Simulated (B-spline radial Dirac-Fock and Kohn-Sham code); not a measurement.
**Elastic scattering of 230 eV electrons by the Og atom**

Calculated with a B-spline atomic structure program, using relativistic (Dirac) partial waves in the static field of the Dirac-Fock atom with Furness-McCarthy exchange, without polarisation or absorption potentials. Below a few hundred eV the neglected polarisation potential matters, most of all at small angles.

| θ (°) | dσ/dΩ (a₀²/sr) | Sherman function |
| --- | --- | --- |
| 0 | 201 | 0.000 |
| 10 | 93.7 | 0.015 |
| 20 | 16.5 | 0.067 |
| 30 | 1.81 | 0.048 |
| 40 | 1.20 | -0.381 |
| 50 | 0.826 | -0.420 |
| 60 | 0.264 | -0.159 |
| 70 | 0.130 | 0.681 |
| 80 | 0.0489 | 0.491 |
| 90 | 0.147 | -0.523 |
| 100 | 0.317 | -0.316 |
| 110 | 0.157 | -0.325 |
| 120 | 0.0219 | 0.622 |
| 130 | 0.287 | 0.187 |
| 140 | 0.359 | 0.146 |
| 150 | 0.0271 | 0.436 |
| 160 | 0.400 | -0.089 |
| 170 | 1.86 | -0.023 |
| 180 | 2.76 | 0.000 |

Task: What integrated cross sections go with this distribution?

Result: The total elastic cross section is 32.4 a₀², the first transport cross section 4.24 a₀² and the second, weighted with (3/2) sin²θ, 5.31 a₀². The mean deflection is ⟨1 − cos θ⟩ = 0.131, and 5.2 % of the collisions scatter beyond 90°.

On this grid of angles the cross section has minima near 80°, 120°, 150°, from interference among the few low partial waves with large phase shifts.
